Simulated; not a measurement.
`CNC1C[SiH2]1` → `CC(=N)C[SiH3]`  (isomerisation)

Calculated with an electronic-structure code (gas phase, PBE0-D4/def2-TZVP geometries, no zero-point term in ΔE). CCSD(T)/CBS adds triple-zeta CCSD(T) − MP2 to the extrapolated MP2 energy (def2 sets, frozen cores). Functionals use def2-TZVPP. B3LYP here is the variant with VWN-RPA as its local correlation; programs differ in this. Each species was taken in one conformer, which may not be the lowest.

`CNC1C[SiH2]1`:

```xyz
14

C     1.842   -0.822   -0.150
N     0.406   -0.981   -0.254
C    -0.292    0.253   -0.447
C    -0.544    1.067    0.839
Si   -2.075    0.382    0.064
H     2.315   -1.799   -0.032
H     2.079   -0.228    0.737
H     2.295   -0.317   -1.019
H     0.172   -1.639   -0.985
H     0.032    0.878   -1.289
H    -0.332    2.130    0.801
H    -0.195    0.585    1.747
H    -2.729   -0.791    0.676
H    -2.975    1.282   -0.689
```

`CC(=N)C[SiH3]`:

Cartesian coordinates in Å:
```
C 0.800 0.162 -1.548
C 0.407 -0.716 -0.394
N 1.117 -1.650 0.089
C -0.925 -0.426 0.225
Si -0.798 0.878 1.583
H 1.821 -0.040 -1.874
H 0.717 1.219 -1.278
H 0.123 -0.003 -2.391
H 2.004 -1.723 -0.408
H -1.316 -1.336 0.686
H -1.642 -0.072 -0.521
H 0.035 0.376 2.703
H -0.184 2.123 1.045
H -2.159 1.207 2.085
```

| level | ΔE (eV) |
| --- | --- |
| r2SCAN-D4 | -1.21 |
| B3LYP-D4 | -1.33 |
| ωB97X-V | -1.21 |
| ωB97M-V | -1.22 |
| B2PLYP | -1.31 |
| B3LYP | -1.32 |
| HF/def2-TZVPP | -1.56 |
| SCS-MP2/def2-QZVPP | -1.30 |

Task: What does CCSD(T)/CBS give? (Estimate.)

Result: the program gave: -1.27 eV. The listed levels differ from it by 0.06, -0.06, 0.06, 0.05, -0.04, -0.05, -0.29, -0.03 eV.

Largest T1 diagnostic among the species: 0.012.

In def2-TZVPP, CCSD(T) changes the Hartree–Fock value by +0.25 eV (the triples alone add +0.01 eV) and MP2 changes it by +0.33 eV.

CCSD(T)/CBS has its own doubt, a few kJ/mol and more with outer-core shells, so smaller differences from it don't rank the levels.

Wall times of runs on species here (14 atoms): PBE0-D4/def2-TZVPP single point (2 runs), 3.8 to 5.5 s each; B3LYP-D4/def2-TZVPP single point (2 runs), 6.5 to 8.5 s each; B97M-V/def2-TZVPP single point, 12 s; wB97M-V/def2-TZVPP single point (2 runs), 15 to 18 s each; MP2/def2-QZVPP single point (2 runs), 47 to 54 s each; CCSD(T)/def2-TZVPP single point (2 runs), 4.8 to 5.3 min each. They ran on 4 threads of Arm Neoverse V1 (where recorded). Some hosts were shared, so the times are rough. The program was a development build.
